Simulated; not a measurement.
Successive ionisation energies (eV) of one element, from differences of total energies of ions in their ground configurations, starting at charge 0: 6.109, 12.463, 24.187, 38.540, 54.229, 71.049, 97.719, 111.58, 125.58, 144.65, 156.01, 177.05, 198.79, 213.88, 230.04, 290.02, 310.02, 429.94, 458.26, 486.93, 515.90, 545.12. Calculated with a radial shooting solver on a logarithmic mesh with Libxc functionals: scalar-relativistic Kohn-Sham, LDA (Slater exchange, VWN5 correlation), spin-polarised, spherical densities, finite nucleus; open shells are filled with parallel spins first (spin-orbit coupling, left out, can overturn this in heavy ions); Fermi nuclear charge, rms radius 5.9048 fm. Which element is it?

Answer. Americium (Z = 95). The first species listed is Am in [Rn] 5f7 7s2, the last Am21+ in [Xe] 4f14 5d6.

Run times: 23 timed runs behind this took 0.25 to 0.34 s of wall time each (median 0.29 s), on one thread (processor not recorded).
